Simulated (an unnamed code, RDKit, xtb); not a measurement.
Molecule: CBr$_{2}$ (charge 0, singlet). SMILES: Br[C]Br

Atoms: C1, Br2, Br3. Bonds: C1-Br2, C1-Br3.

Optimised bond lengths (Å) and angles (degrees) at several levels: UFF with RDKit; GFN1-xTB with xtb; GFN2-xTB with xtb; HF/def2-TZVP with the unnamed code; SVWN5/def2-TZVP with the unnamed code; B3LYP-D3(BJ)/def2-TZVP with the unnamed code; wB97X-V/def2-TZVP with the unnamed code.

| coordinate | UFF | GFN1-xTB | GFN2-xTB | HF/def2-TZVP | SVWN5/def2-TZVP | B3LYP-D3(BJ)/def2-TZVP | wB97X-V/def2-TZVP |
|---|---|---|---|---|---|---|---|
| C1-Br2 | 1.933 | 1.847 | 1.840 | 1.870 | 1.876 | 1.899 | 1.869 |
| Br2-C1-Br3 | 109.5 | 118.0 | 114.0 | 111.2 | 110.0 | 110.5 | 110.1 |
